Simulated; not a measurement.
Values are calculated unless marked as measured or tabulated.
Correlation energies from several functionals, in hartree. Species: Mn2+ [Ar] 3d5; Ac+ [Rn] 7s2; B3+ [He]; Hf19+ [Kr] 4d10 4f7; Rn [Rn]. Level of theory: non-relativistic Kohn-Sham, PBE, spin-polarised, spherical densities, point nucleus (a radial shooting solver on a logarithmic mesh with Libxc functionals). Every spin shell is full or empty, so the densities are truly spherical. Functionals are evaluated on that one density, not self-consistently.

functional      Mn2+      Ac+        B3+    Hf19+       Rn
PW92         -1.9760  -9.2524   -0.16252  -5.9742  -8.9914
VWN5         -1.9860  -9.2886   -0.16340  -5.9984  -9.0269
PZ           -1.9646  -9.2640   -0.16183  -5.9707  -9.0018
Wigner       -1.1257  -4.7472   -0.10593  -2.8352  -4.6459
Chachiyo     -1.9377  -9.1552   -0.15938  -5.9071  -8.8947
PBE          -1.0053  -5.4632  -0.046365  -3.3009  -5.3235
PW91         -1.0982  -5.8601  -0.055216  -3.5912  -5.7063
AM05         -1.8134  -8.7299   -0.14164  -5.6184  -8.4811
OP (B88)    -0.99745  -4.6903  -0.069175  -2.9205  -4.5787
TPSS         -1.0087  -5.4614  -0.047363  -3.3027  -5.3212
revTPSS      -1.0259  -5.5085  -0.049735  -3.3242  -5.3668
SCAN         -1.0016  -5.5102  -0.042301  -3.2760  -5.3452
r2SCAN       -1.0085  -5.5308  -0.042301  -3.2853  -5.3655
B95          -1.1914  -6.8207  -0.060212  -4.2467  -6.6063
Tao-Mo      -0.94786  -5.3459  -0.032182  -3.2198  -5.2043

Time and hardware: 5 timed runs behind this took 0.05 to 0.26 s of wall time each (median 0.17 s), on one thread (processor not recorded).
